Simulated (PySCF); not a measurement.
## How methods differ on the ionisation energy of Np⁶⁰⁺

Np⁶⁰⁺ [Ar] 3d10 4s2 4p3 (4S) → Np⁶¹⁺ [Ar] 3d10 4s2 4p2 (3P), as a difference of total energies. All numbers are calculated (PySCF 2.14, scalar relativity by spin-free X2C-1e, in an even-tempered Gaussian basis (18 s from 9.5 bohr⁻², ratio 2.5; 14 p from 12 bohr⁻², ratio 2.5; 7 d from 22 bohr⁻², ratio 2.5; 4 f from 58 bohr⁻², ratio 2.7; 4 g from 87 bohr⁻², ratio 2.7)). Correlated levels: outer shells: [Ne] frozen; virtual orbitals above 40 to 60 times the deepest correlated orbital energy dropped. The calculations carry no spin-orbit coupling.

| method | ionisation energy (eV) |
| --- | --- |
| UHF | 4052.7 |
| LDA | 4053.8 |
| PBE | 4053.2 |
| PBE0 | 4053.5 |
| r2SCAN | 4054.4 |
| TPSS | 4053.4 |
| revPBE | 4053.0 |
| MP2 (outer shells) | 4053.9 |
| SCS-MP2 (outer shells) | 4053.6 |

Spin-orbit coupling is strong in these open shells (close to jj coupling). The scalar numbers leave it out and a first-order estimate fails, so it can dominate the gap to the real levels.

Breit and QED terms and the two-electron picture change are absent.

For comparison: 3947 ± 10 eV (theoretical estimate listed by NIST; NIST Atomic Spectra Database, ionization energies).
